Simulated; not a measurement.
All-electron atom: Rg in [Rn] 5f14 6d10 7s1 (a chosen configuration; the ground configuration is not known).

Method: Dirac Kohn-Sham, LDA (Slater exchange, Perdew-Wang correlation), spin-unpolarised, spherical densities, point nucleus; computed with a radial shooting solver on a logarithmic mesh with Libxc functionals.

Energy parts (Ry):
| part | energy |
|---|---|
| total | -92647.1963 |
| kinetic | 133933.7710 |
| electron-nucleus | -258358.4459 |
| Hartree | 33117.7136 |
| exchange-correlation | -1340.2350 |

Orbitals (lengths in bohr, moments of r in powers of bohr; <r^-3> diverges for s and p1/2; r(90%) holds 90 % of the orbital's charge):
orbital  occ.  eigenvalue (Ry)       <r>  r(90%)  <r^-3>       <r^4>  small-component weight
1s1/2       2        -13819.44  0.009905  0.0189       -   6.465e-08                2.04e-01
2s1/2       2        -2795.622   0.04072  0.0659       -   7.818e-06                5.02e-02
2p1/2       2        -2706.789   0.03182  0.0558       -   4.157e-06                5.03e-02
2p3/2       4        -1946.471   0.04509  0.0735   71490  0.00001223                3.81e-02
3s1/2       2        -745.8576    0.1080   0.161       -   0.0002830                1.76e-02
3p1/2       2        -706.5923    0.1003   0.154       -   0.0002314                1.75e-02
3p3/2       4        -523.0696    0.1239   0.186   19340   0.0005035                1.39e-02
3d3/2       4        -467.8099    0.1056   0.165    3504   0.0003033                1.38e-02
3d5/2       6        -436.2730    0.1121   0.173    2350   0.0003692                1.30e-02
4s1/2       2        -211.2703    0.2321   0.333       -    0.005346                6.82e-03
4p1/2       2        -192.9087    0.2283   0.332       -    0.005211                6.70e-03
4p3/2       4        -140.8220    0.2718   0.392    5638     0.01019                5.29e-03
4d3/2       4        -114.0613    0.2632   0.389   998.3    0.009679                5.07e-03
4d5/2       6        -105.6237    0.2747   0.404   645.2     0.01137                4.78e-03
4f5/2       6        -70.44948    0.2541   0.387   175.1    0.009384                4.43e-03
4f7/2       8        -67.97699    0.2595   0.394   158.8     0.01011                4.31e-03
5s1/2       2        -53.91740    0.4601   0.648       -     0.07810                2.57e-03
5p1/2       2        -45.91770    0.4691   0.666       -     0.08648                2.45e-03
5p3/2       4        -31.06452    0.5554   0.787    1598      0.1691                1.88e-03
5d3/2       4        -19.94362    0.5889   0.849   254.4      0.2269                1.64e-03
5d5/2       6        -17.84677    0.6150   0.887   160.7      0.2699                1.52e-03
6s1/2       2         -9.31512    0.9495    1.34       -       1.421                7.45e-04
6p1/2       2         -6.52877     1.021    1.45       -       1.965                6.43e-04
5f5/2       6         -4.81700    0.7238    1.09   31.46      0.6344                1.08e-03
5f7/2       8         -4.38851    0.7418    1.12   27.96      0.7052                1.04e-03
6p3/2       4         -3.55526     1.266    1.82   295.6       4.800                4.23e-04
7s1/2       1         -0.64887     2.553    3.77       -       88.03                9.68e-05
6d3/2       4         -0.61729     1.761    2.71   26.19       24.84                2.19e-04
6d5/2       6         -0.41569     1.945    3.04   14.57       40.27                1.81e-04

The highest occupied level is 6d5/2 at -5.656 eV. The density falls to 0.001 e/bohr^3 at r = 4.37 bohr. Summed over all electrons, <r^2> = 78.71 bohr^2, which gives a Langevin (diamagnetic) susceptibility term of -62.3 x 10^-6 cm^3/mol.

The calculation behind this took 0.32 s (wall time) on one thread (processor not recorded).
